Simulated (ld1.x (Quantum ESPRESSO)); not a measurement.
**PBEsol RRKJ dataset for Ge (Z = 32), scalar-relativistic all-electron reference.**

Ge, norm-conserving RRKJ (Kleinman–Bylander form), made with ld1.x (Quantum ESPRESSO) 7.5 (PBEsol, scalar-relativistic). Core [Ar] 3d10, reference 4s2 4p1 (charge +1). Waves: 4s (bound): rc 1.25 bohr; 4p (bound): rc 2.15 bohr. Local part: all-electron potential smoothed inside 1.80 bohr (lloc = -2). Core correction: none.

Task: Does this generation succeed?

Result: No. ld1.x (Quantum ESPRESSO) 7.5 stopped with "compute_chi: n is too large": the Bessel-function wave could not be built (negative determinant in compute_phi), and the routine for χ then failed on it.

Cost: the calculation behind this lasted 0.13 s of wall time on one thread (processor not recorded).
